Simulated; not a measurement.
Program: an electronic-structure code. Geometries: PBE0-D4/def2-TZVP. ΔE: electronic, gas phase. CCSD(T)/CBS adds triple-zeta CCSD(T) − MP2 to the extrapolated MP2 energy (def2 sets, frozen cores). This one scheme is used for every species. DFT in def2-TZVPP. B3LYP here is the variant with VWN-RPA as its local correlation; programs differ in this. Each species was taken in one conformer, which may not be the lowest.

Consider the substitution at a C–C bond: `CC(O)(O)C=O` + `BS` → `BSC=O` + `CC(O)O`.

Task: Is it downhill or uphill in electronic energy at CCSD(T)/CBS, and by how much? (An estimate is asked.)

Result: The calculation gave: Uphill: ΔE = +2.9 kJ/mol.

Task: What do these levels give: B3LYP-D4, r2SCANh-D4, r2SCAN0, CCSD/def2-SVP, HF/def2-QZVPP, HF/CBS(def2)? (Estimate.)

Result: Computed: B3LYP-D4 -4.1, r2SCANh-D4 -2.6, r2SCAN0 -0.5, CCSD/def2-SVP 20.1, HF/def2-QZVPP 6.1, HF/CBS(def2) 6.0 kJ/mol.

Task: What do rigid-rotor, harmonic-oscillator terms from PBE0-D4/def2-TZVP frequencies (298.15 K, 1 bar) make of the CCSD(T)/CBS value? (Best estimate.)

Result: the program gave: ΔZPE = +7.0 kJ/mol, ΔH = +9.3 kJ/mol, ΔS = 7 J/(mol·K), ΔG = +7.3 kJ/mol.

Largest T1 diagnostic among the species: 0.018.

At CCSD(T), def2-SVP lies +16.0 kJ/mol from the extrapolated value and def2-TZVPP +2.6 kJ/mol. From r2SCAN to r2SCAN0 (25 % exact exchange), in def2-TZVPP and without D4, ΔE moves by +4.6 kJ/mol. Leaving LDA and LC-ωPBE aside and taking each functional with its dispersion term where it has one, the values, not all of them listed here, spread over 15.2 kJ/mol, from BLYP-D4 to ωB97X-V. LDA lies +14.0 kJ/mol from PBE without D4.

Wall times of runs on species here (5 to 12 atoms): BLYP-D4/def2-TZVPP single point (4 runs), 0.55 to 2.3 s each on 2 to 4 threads; B3LYP-D4/def2-TZVPP single point (4 runs), 0.75 to 4.9 s each on 2 to 4 threads; CCSD(T)/def2-QZVPP single point, 12 s on 2 threads; PBE0-D4/def2-TZVP vibrational analysis (4 runs), 8 s to 2.9 min each on 2 to 4 threads. They ran on various AMD EPYC and Arm Neoverse processors. The hosts were shared, so the times are rough. The program was a development build.
